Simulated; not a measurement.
Results of a calculation; reference values are marked as such.
All-electron atom: Pu4+ in [Rn] 5f3 7s1 (not the ground configuration). Code: a radial shooting solver on a logarithmic mesh with Libxc functionals. Model: Dirac Kohn-Sham, LDA (Slater exchange, Perdew-Wang correlation), spin-unpolarised, spherical densities, finite nucleus; open shells fill j = l - 1/2 first; Fermi nuclear charge, rms radius 5.8948 fm.

Spin-orbit splittings of the eigenvalues, e(l+1/2) - e(l-1/2), with zeta = 2 splitting/(2l+1) and mean radii in bohr:

[
 {"shell": "2p", "occ.": "6", "splitting (eV)": "4256", "zeta (eV)": "2837", "<r> j=l-1/2": "0.04414", "<r> j=l+1/2": "0.05465"},
 {"shell": "3p", "occ.": "6", "splitting (eV)": "986.0", "zeta (eV)": "657.3", "<r> j=l-1/2": "0.1337", "<r> j=l+1/2": "0.1526"},
 {"shell": "3d", "occ.": "10", "splitting (eV)": "197.9", "zeta (eV)": "79.14", "<r> j=l-1/2": "0.1314", "<r> j=l+1/2": "0.1369"},
 {"shell": "4p", "occ.": "6", "splitting (eV)": "260.2", "zeta (eV)": "173.5", "<r> j=l-1/2": "0.3070", "<r> j=l+1/2": "0.3442"},
 {"shell": "4d", "occ.": "10", "splitting (eV)": "47.56", "zeta (eV)": "19.03", "<r> j=l-1/2": "0.3399", "<r> j=l+1/2": "0.3509"},
 {"shell": "4f", "occ.": "14", "splitting (eV)": "12.64", "zeta (eV)": "3.610", "<r> j=l-1/2": "0.3379", "<r> j=l+1/2": "0.3432"},
 {"shell": "5p", "occ.": "6", "splitting (eV)": "63.96", "zeta (eV)": "42.64", "<r> j=l-1/2": "0.6622", "<r> j=l+1/2": "0.7408"},
 {"shell": "5d", "occ.": "10", "splitting (eV)": "9.640", "zeta (eV)": "3.856", "<r> j=l-1/2": "0.8206", "<r> j=l+1/2": "0.8475"},
 {"shell": "5f", "occ.": "3", "splitting (eV)": "1.328", "zeta (eV)": "0.3795", "<r> j=l-1/2": "1.177", "<r> j=l+1/2": "1.200"},
 {"shell": "6p", "occ.": "6", "splitting (eV)": "12.19", "zeta (eV)": "8.126", "<r> j=l-1/2": "1.492", "<r> j=l+1/2": "1.684"},
 {"shell": "6d", "occ.": "0", "splitting (eV)": "1.295", "zeta (eV)": "0.5181", "<r> j=l-1/2": "2.152", "<r> j=l+1/2": "2.220"},
 {"shell": "7p", "occ.": "0", "splitting (eV)": "2.831", "zeta (eV)": "1.887", "<r> j=l-1/2": "3.203", "<r> j=l+1/2": "3.510"}
]

Run time: the calculation behind this took 0.23 s of wall time on one thread (processor not recorded).
